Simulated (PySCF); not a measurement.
Run record: geometry optimisation, PtCpCl(PH3), `[PH3]->[Pt+]1234([Cl])<-[cH]5[cH]->1[cH]->2[cH-]->3[cH]->45`.

Computed with PBE0-D3(BJ)/def2-SVP geometry optimisation, gas phase, def2 core potentials past Kr (PySCF 2.14.0). Start geometry: GFN2-xTB. The input is one job of a driver script: a line of settings, then coordinates in Å.

Input:
```
{"job": {"xc": "PBE0", "basis": "def2-SVP", "d3": "d3bj", "grid": 1, "maxiter": 30, "shake": 0.03, "kind": "geom"}, "charge": 0, "multiplicity": 1}
Pt     0.290340    -0.266330    -0.661340
C     -0.715940    -0.349230     1.357010
C     -0.272570     1.017940     1.463940
C      1.251800     1.008280     1.305520
C      1.542200    -0.395260     1.054390
C      0.409640    -1.188090     1.290400
H     -1.678410    -0.644020     1.609000
H     -0.777400     1.893950     1.712990
H      1.826530     1.849200     1.446080
H      2.570640    -0.717270     1.113290
H      0.386170    -2.287100     1.410290
Cl     1.811490     0.001700    -2.328670
P     -1.374070     0.004650    -2.318490
H     -2.040920    -1.144900    -2.664400
H     -0.874420     0.326650    -3.543890
H     -2.389430     0.855900    -2.179710
```

Output:
```
step   0  E = -1115.33967120  max force = 0.143189
step   1  E = -1115.38023685  max force = 0.015770
step   2  E = -1115.38298177  max force = 0.025031
step   3  E = -1115.38588590  max force = 0.007552
step   4  E = -1115.38641524  max force = 0.003245
step   5  E = -1115.38657665  max force = 0.002094
step   6  E = -1115.38666427  max force = 0.002079
step   7  E = -1115.38672214  max force = 0.001378
step   8  E = -1115.38677824  max force = 0.001488
step   9  E = -1115.38682985  max force = 0.001205
step  10  E = -1115.38686913  max force = 0.001182
step  11  E = -1115.38689096  max force = 0.000730
step  12  E = -1115.38689803  max force = 0.000359
optimisation converged
```

Energies in Eh; «max force» is the largest Cartesian gradient component in Eh/bohr.

Q: How much energy does the optimisation release, in kcal/mol?

A: E(step 0) − E(last step) = 0.047227 Eh, which is 29.6 kcal/mol.

Q: Give the first gradient maximum in eV/Å.

A: With 1 Eh/bohr = 51.422 eV/Å, 7.363 eV/Å.

Main results: final energy -1115.38690 Eh after 12 steps; dipole 4.63 D.

Q: Give the final coordinates.

A: 0.133 Å rms from the input after alignment:
```
atom  x, y, z in Å
Pt1    0.2680   -0.2872   -0.6615
C2    -0.7571   -0.0861    1.2935
C3    -0.1818    1.2571    1.4185
C4     1.1830    1.1295    1.3660
C5     1.5052   -0.2961    1.2493
C6     0.3086   -1.0388    1.4077
H7    -1.8161   -0.3195    1.4067
H8    -0.7517    2.1850    1.4288
H9     1.9153    1.9349    1.3294
H10    2.5126   -0.7110    1.2357
H11    0.2158   -2.1192    1.5053
Cl12   1.9031   -0.2868   -2.3276
P13   -1.2509   -0.3278   -2.2768
H14   -1.9392   -1.5476   -2.5043
H15   -0.7779   -0.0631   -3.5850
H16   -2.3711    0.5428   -2.2194
```

Q: Estimate the wall time. Hardware: an INTEL XEON PLATINUM 8581C at 2.10 GHz with one thread, no GPU, on a shared host. And the peak memory of the process?

A: About 4.3 min, with 0.80 GiB resident at the peak, the Python interpreter and its libraries included.
Labels such as C1 count atoms from 1, the log's own numbers from 0.

Time and hardware: the PBE0-D3(BJ)/def2-SVP geometry optimisation behind this (16 atoms in its input) took 4.3 min of wall time on one thread of Intel Xeon Platinum 8581C. The machine was shared with other jobs, which can slow a run.
